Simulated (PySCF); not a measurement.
C4H8S, SMILES C1CCSC1.

Geometry: B3LYP-D3(BJ)/def2-SVP. One conformer was computed; it need not be the lowest.

Two levels are set side by side: TDA-PBE/def2-SVPD (PySCF) and TDA-LC-ωPBE/def2-SVPD (PySCF). Vertical, same geometry. The lowest singlet is HOMO→LUMO 99 % with PBE and HOMO→LUMO 60 %, HOMO→LUMO+7 30 % with the other functional; states are paired by order. Differences are taken from unrounded values.

```json
[
 {"quantity": "lowest singlet excitation (eV)", "TDA-LC-ωPBE": "5.33"},
 {"quantity": "lowest triplet excitation (TDA) (eV)", "TDA-LC-ωPBE": "4.75"}
]
```

Q: What does TDA-PBE give, and how far is it from TDA-LC-ωPBE? (An estimate is asked for; the answer gives what the named calculation found.)

A: 
| quantity | TDA-PBE | TDA-PBE minus TDA-LC-ωPBE |
|---|---|---|
| lowest singlet excitation (eV) | 4.84 | -0.48 |
| lowest triplet excitation (TDA) (eV) | 4.42 | -0.33 |

Functionals without exact exchange tend to place singlet excitations lower, as here. Differences between two approximate levels are no errors against the true value.

Rough cost on one machine, each run with all the roots and properties that it gave: TDA-LC-ωPBE against TDA-PBE about 4 times.
